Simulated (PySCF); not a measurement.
Several species in one continuum solvent.

Level: B3LYP/def2-SVPD in PySCF, non-relativistic, each on one gas-phase PBE0-D3(BJ)/def2-SVP geometry that isn't relaxed in the solvent. The solvent is an IEF-PCM continuum (cavity from Bondi-type radii × 1.2). The model holds no explicit solvent molecules, cavitation or dispersion. Spin–orbit coupling is left out although an atom past zinc is present.

Question: Order them by E(solvent) − E(gas) in chloroform (ε = 4.711), most negative first (kJ/mol).
A. `c1cncnn1`
B. `[H]/[N:9]=[CH:8]/[c:7]1[c:2]([CH3:1])[cH:3][cH:4][cH:5][cH:6]1` with C6–C7–C8–N9 0°
C. `[SiH3:1][S:2][C@@H:3]1[CH2:4][CH2:5][Se:6]1` with Si1–S2–C3–C4 70°, S2–C3–C4–C5 -146°, C3–C4–C5–Se6 20°, C4–C5–Se6–C3 -16°, S2–C3–Se6–C5 141°
D. `[CH3:1][C@@H:2]1[C:3]([C:4]#[N:5])=[C:6]1[CH:7]1[CH2:8][CH2:9]1` with C3–C6–C7–C8 34°

Answer: A (-21.4), D (-20.2), B (-16.5), C (-9.7).

```tsv
SMILES	charge	ΔE (kJ/mol)	polarisation term (kJ/mol)	HOMO shift (eV)	dipole gas (D)	dipole solvent (D)	atoms	lowest singlet, gas (eV)	lowest singlet, solvent (eV)
c1cnncn1	0	-21.4	-24.7	-0.08	2.63	3.36	9	2.97	3.10
C[C@@H]1C(C#N)=C1C1CC1	0	-20.2	-24.3	+0.09	5.18	6.53	18	4.93	4.75
[H]/N=C/c1ccccc1C	0	-16.5	-19.1	0.00	2.16	2.88	18	4.46	4.51
[SiH3]S[C@@H]1CC[Se]1	0	-9.7	-11.1	+0.05	2.09	2.73	14	3.72	3.75
```

The polarisation term is half the interaction of the solute with the induced surface charges. Singlets are vertical TDDFT energies (frozen core, non-equilibrium response), the lowest in each medium.

Cost: 8 timed runs behind this (TDDFT B3LYP/def2-SVPD; inputs of 9 to 18 atoms) took 8.3 s to 4.6 min of wall time each (median 61 s), on one thread of AMD EPYC 7B13 or Arm Neoverse N1 (where recorded). Some hosts were shared, so the times are rough.
